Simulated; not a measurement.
Neutral thorium inside a hard spherical wall (all orbitals vanish at R), configuration held at [Rn] 6d2 7s2 and not refilled when levels cross. Method: scalar-relativistic Kohn-Sham, PBEsol, spin-polarised, spherical densities, point nucleus; open shells are filled with parallel spins first (spin-orbit coupling, left out, can overturn this in heavy ions); computed with a radial shooting solver on a logarithmic mesh with Libxc functionals. Eigenvalues in eV for spin up, with the zero of energy where the potential of the charges vanishes at infinity; a dash marks a level that is unbound or too diffuse for the functional's potential to be trusted. A positive occupied level is held by the wall or, in an anion where self-interaction has pushed it up, behind a barrier. The pressure on the wall is -dE/dV.

R (bohr)  E (hartree)  kinetic (hartree)    e(6s)    e(6p)   e(7s)   e(6d)  e(7p, empty)  e(7d, empty)  pressure (GPa)
free      -26441.0660          30855.166  -46.033  -23.574  -4.745  -3.468        -1.369             -               0
15        -26441.0660          30855.167  -46.031  -23.573  -4.744  -3.467        -1.358         1.083        0.000128
7         -26441.0140          30855.506  -44.643  -22.252  -3.492  -2.291         1.148         8.721            2.56
5         -26440.6320          30857.283  -40.658  -18.614   2.149   1.702        10.321        25.102            45.8
3.5       -26438.1758          30867.516  -29.883   -8.086  27.834  16.401        45.893        74.546             800
3         -26434.8508          30880.278  -20.772    2.278  55.810  31.551        80.879        118.25            2610
1.5       -26309.0304          31271.975   208.42   283.34  658.43  379.22        750.21        847.24          369000

Cost: 7 timed runs behind this took 0.32 to 0.38 s of wall time each (median 0.33 s), on one thread (processor not recorded).
